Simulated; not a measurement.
Results of a calculation; reference values are marked as such.
Task: Excited configurations of Cf I: one electron is placed in a higher orbital outside [Rn] 5f10 7s1. The ground configuration is [Rn] 5f10 7s2. Level of theory: Dirac Kohn-Sham, BLYP, spin-unpolarised, spherical densities, finite nucleus; open shells fill j = l - 1/2 first; Fermi nuclear charge, rms radius 5.84 fm (estimated from 0.836 A^(1/3) + 0.57 fm) (a radial shooting solver on a logarithmic mesh with Libxc functionals). Excitation = E - E(ground); binding = E(ion) - E, where the ion is the core of charge +1; n* = 1/sqrt(2 binding) in atomic units, and the quantum defect is n - n*.

outer orbital  excitation (eV)  binding (eV)     n*  quantum defect  eigenvalue (eV)  <r> (bohr)
6d3/2                    2.983         3.595  1.945           4.055           -0.843       3.955
7d3/2                    5.232         1.346  3.180           3.820           -0.591       12.29

Estimate the row for 7p1/2.

Result: excitation (eV) 2.774; binding (eV) 3.805; n* 1.891; quantum defect 5.109; eigenvalue (eV) -1.781; <r> (bohr) 5.251. The Delta-SCF ionisation energy is 6.578 eV (NIST Atomic Spectra Database: 6.282 eV, measured). Self-interaction in the functional shifts the binding energies and quantum defects, so they are the method's values and not measured ones. Spin polarisation and multiplet splitting are left out, so open shells lie too high by an amount that depends on their filling.

Beside tabulated values, note that spin-unpolarised runs miss the spin-polarisation part of the exchange energy of open shells.

Run times: 5 timed runs behind this took 0.21 to 0.6 s of wall time each (median 0.33 s), on one thread (processor not recorded).
